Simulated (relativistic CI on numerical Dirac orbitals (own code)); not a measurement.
**Hs LVI: computed level list**

Calculated at this level of theory: Dirac-Coulomb-Breit CI, separate exchange-only KLI orbitals for each configuration, a model potential for QED, unscaled Slater integrals (own radial code, finite nucleus).

Configurations in the expansion (outside the closed core [Ar] 3d10): 4s2 4p6 4d10 4f7, 4s2 4p6 4d9 4f8, 4s2 4p6 4d10 4f6 5s, 4s2 4p5 4d10 4f8, 4s2 4p6 4d10 4f5 5s2, 4s2 4p6 4d10 4f6 5p, 4s 4p6 4d10 4f8, 4s2 4p6 4d10 4f6 6s, 4p6 4d10 4f9, 4p6 4d10 4f7 5s2. Levels of other configurations are missing.

The lowest level is 4s2 4p6 4d10 4f7 4D°_7/2, with 21 % of that term; Hund's rules for 4s2 4p6 4d10 4f7 give 8S° with J = 7/2, of which the calculation keeps J, while another term leads.

```tsv
No.	Configuration	Term	J	E (cm⁻¹)	%	Next component (%)	Lifetime (s)
1	4s2 4p6 4d10 4f7	4D°	7/2	0	21	16 2F°	
2	4s2 4p6 4d10 4f7	6P°	7/2	203978	25	19 4H°	2.47e-06
3	4s2 4p6 4d10 4f7	4H°	9/2	264329	23	19 4G°	3.43e-06
4	4s2 4p6 4d10 4f7	4F°	5/2	265672	21	20 4D°	1.77e-06
5	4s2 4p6 4d10 4f7	4K°	17/2	278317	28	26 2L°	
6	4s2 4p6 4d10 4f7	2H°	11/2	303167	21	17 4G°	1.30e-03
7	4s2 4p6 4d10 4f7	2F°	7/2	305055	17	16 4D°	2.66e-05
8	4s2 4p6 4d10 4f7	2I°	13/2	309599	24	20 4H°	3.74e-01
9	4s2 4p6 4d10 4f7	4S°	3/2	323418	20	16 6P°	2.74e-04
10	4s2 4p6 4d10 4f7	2G°	9/2	325983	18	16 4G°	3.50e-05
11	4s2 4p6 4d10 4f7	4I°	15/2	337125	22	19 4K°	5.20e-04
12	4s2 4p6 4d10 4f7	4H°	11/2	361182	20	16 4G°	3.04e-04
13	4s2 4p6 4d10 4f7	4D°	5/2	367122	20	16 4F°	2.51e-05
14	4s2 4p6 4d10 4f7	4H°	13/2	379108	20	19 2I°	7.14e-04
15	4s2 4p6 4d10 4f7	4G°	7/2	390280	20	20 4F°	5.06e-05
16	4s2 4p6 4d10 4f7	4D°	3/2	404578	30	22 4F°	6.35e-05
17	4s2 4p6 4d10 4f7	4D°	1/2	426208	59	22 2P°	2.07e-03
18	4s2 4p6 4d10 4f7	2G°	9/2	428456	23	22 2H°	1.80e-04
19	4s2 4p6 4d10 4f7	8S°	7/2	449293	31	16 2F°	1.13e-06
20	4s2 4p6 4d10 4f7	2F°	5/2	494997	34	25 4G°	1.60e-05
21	4s2 4p6 4d10 4f7	6D°	9/2	497700	26	24 6I°	1.70e-06
22	4s2 4p6 4d10 4f7	6I°	17/2	508802	33	23 4N°	2.51e-06
23	4s2 4p6 4d10 4f7	6P°	5/2	518124	34	16 4G°	1.09e-06
24	4s2 4p6 4d10 4f7	6I°	11/2	520381	36	17 4G°	2.49e-06
25	4s2 4p6 4d10 4f7	6I°	15/2	531318	33	23 4K°	3.29e-06
26	4s2 4p6 4d10 4f7	6D°	7/2	531921	26	17 6I°	1.82e-06
27	4s2 4p6 4d10 4f7	6I°	13/2	534744	37	14 4H°	3.49e-06
28	4s2 4p6 4d10 4f7	2O°	23/2	544229	44	32 4N°	
29	4s2 4p6 4d10 4f7	2M°	19/2	546017	30	30 4N°	6.11e-06
30	4s2 4p6 4d10 4f7	6D°	3/2	547997	17	16 6F°	1.19e-06
31	4s2 4p6 4d10 4f7	4H°	13/2	560961	30	23 4L°	2.72e-06
32	4s2 4p6 4d10 4f7	6D°	1/2	561633	46	20 4P°	1.90e-06
33	4s2 4p6 4d10 4f7	4K°	11/2	565746	23	21 4G°	1.82e-06
34	4s2 4p6 4d10 4f7	4G°	9/2	566282	24	20 4H°	2.67e-06
35	4s2 4p6 4d10 4f7	6G°	7/2	567174	29	14 4D°	1.26e-06
36	4s2 4p6 4d10 4f7	2N°	21/2	570888	28	27 4N°	3.24e-03
37	4s2 4p6 4d10 4f7	6P°	3/2	575683	32	20 2D°	2.49e-06
38	4s2 4p6 4d10 4f7	4L°	15/2	579742	28	16 2K°	3.52e-06
39	4s2 4p6 4d10 4f7	4H°	11/2	581346	34	24 4I°	3.81e-06
40	4s2 4p6 4d10 4f7	2F°	5/2	583451	20	17 4D°	2.61e-06
41	4s2 4p6 4d10 4f7	6G°	9/2	592561	18	17 2G°	2.71e-06
42	4s2 4p6 4d10 4f7	6G°	11/2	597079	22	20 4K°	2.46e-06
43	4s2 4p6 4d10 4f7	4G°	7/2	598462	35	17 4H°	3.69e-06
44	4s2 4p6 4d10 4f7	4K°	15/2	598491	28	21 4I°	3.67e-06
45	4s2 4p6 4d10 4f7	2I°	13/2	601512	16	14 4I°	4.22e-06
```

Energies count from the lowest computed level; ° marks odd parity; lifetimes are radiative, by E1, M1, E2, M2 decay to levels of this space only; some are left blank where a channel outside the calculation adds to the decay or the decay crosses a small, uncertain gap.

The mean weight of the leading LS term, summed over parents, in these 45 levels is 27 %, and that of the leading jj configuration (from the same eigenvectors) 93 %, so jj coupling describes them better and the LS labels are nominal.

At this charge energies of transitions that change n are usually good to better than 1 %, and those within a shell (Δn = 0) to a few per cent.

LS names give the leading component of a level, which can be under half, so a name can repeat, a term be missing and a line seem to break the LS rules.

Timing: the calculation behind this took 18 s (wall time) on one thread (processor not recorded).
